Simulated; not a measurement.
Gas-phase electronic energies from the program, PBE0-D4/def2-TZVP geometries. CCSD(T)/CBS is the MP2 limit (def2-TZVPP, def2-QZVPP) plus CCSD(T) − MP2 in def2-TZVPP, frozen cores. DFT in def2-TZVPP. HSE06 is defined as in plane-wave codes. Each species was taken in one conformer, which may not be the lowest.

`CCBO` + `C=[C]([AlH2])[SiH2]O` → `C=[C]([AlH2])BO` + `CC[SiH2]O`  (redistribution)

`CCBO`:

Cartesian coordinates in Å:
```
C 0.689 0.556 1.144
C 0.222 -0.472 0.115
B -0.498 0.148 -1.134
O -1.577 -0.413 -1.730
H -0.157 1.080 1.596
H 1.258 0.093 1.953
H 1.327 1.313 0.680
H -0.391 -1.245 0.596
H 1.103 -1.002 -0.280
H -0.101 1.159 -1.648
H -1.875 -1.216 -1.292
```

`C=[C]([AlH2])[SiH2]O`:

```xyz
12

C    -0.647   -0.677    1.547
C    -0.377   -0.182    0.330
Al   -1.807    0.781   -0.574
Si    1.310   -0.402   -0.390
O     1.826    1.110   -0.816
H     0.088   -1.220    2.144
H    -1.624   -0.567    2.022
H    -1.697    1.213   -2.096
H    -3.117    1.073    0.277
H     2.226   -1.033    0.606
H     1.277   -1.271   -1.603
H     2.541    1.176   -1.449
```

`C=[C]([AlH2])BO`:

Z-matrix (Å, degrees):
```
C
C 1 1.345
H 1 1.090 2 122.8
H 1 1.091 2 122.2 3 179.2
Al 2 1.944 1 115.4 3 -1.8
B 2 1.551 1 119.1 3 -178.4
H 5 1.589 2 122.4 1 -175.4
H 5 1.590 2 116.8 1 5.0
O 6 1.359 2 119.1 1 -37.5
H 6 1.206 2 122.1 1 142.5
H 9 0.960 6 112.9 2 178.8
```

`CC[SiH2]O`:

Z-matrix (Å, degrees):
```
C
C 1 1.526
H 1 1.094 2 111.5
H 1 1.093 2 111.3 3 -120.0
H 1 1.093 2 111.8 3 120.2
Si 2 1.868 1 113.6 3 58.5
H 2 1.096 1 110.5 3 -179.4
H 2 1.097 1 110.5 3 -62.4
O 6 1.653 2 112.4 1 59.9
H 6 1.494 2 108.7 1 -61.8
H 6 1.484 2 110.7 1 177.7
H 9 0.957 6 117.6 2 -78.7
```

| level | ΔE (kJ/mol) |
| --- | --- |
| PBE-D4 | -0.6 |
| BHLYP-D4 | 1.6 |
| HSE06 | -0.2 |
| HF/def2-QZVPP | 1.7 |

(1) What does CCSD(T)/CBS give? (Best estimate.)

Largest T1 diagnostic among the species: 0.013.

## Answers

(1) The program gave: +0.7 kJ/mol. The listed levels differ from it by -1.3, 0.9, -0.9, 1.0 kJ/mol.

Leaving LDA and LC-ωPBE aside and taking each functional with its dispersion term where it has one, the values, not all of them listed here, spread over 2.7 kJ/mol, from revPBE-D4 to BHLYP-D4.

CCSD(T)/CBS has its own doubt, a few kJ/mol and more with outer-core shells, so smaller differences from it don't rank the levels.

Wall-clock times of runs on species here (11 to 12 atoms): revPBE-D4/def2-TZVPP single point (4 runs), 1 to 4.5 s each on 2 to 4 threads; LC-wPBE/def2-TZVPP single point (2 runs), 2.7 to 3 s each on 4 threads; PBE0-D4/def2-TZVPP single point (4 runs), 1.3 to 5.5 s each on 2 to 4 threads; MP2/def2-QZVPP single point (4 runs), 10 to 40 s each on 2 to 4 threads; PBE0-D4/def2-TZVP relaxation (4 runs), 13 s to 2.8 min each on 2 to 4 threads; PBE0-D4/def2-TZVP vibrational analysis (4 runs), 65 s to 4 min each on 2 to 4 threads. They ran on Arm Neoverse V1 or Intel Xeon Platinum 8581C (where recorded). Some hosts were shared, so the times are rough. The program was a development build.
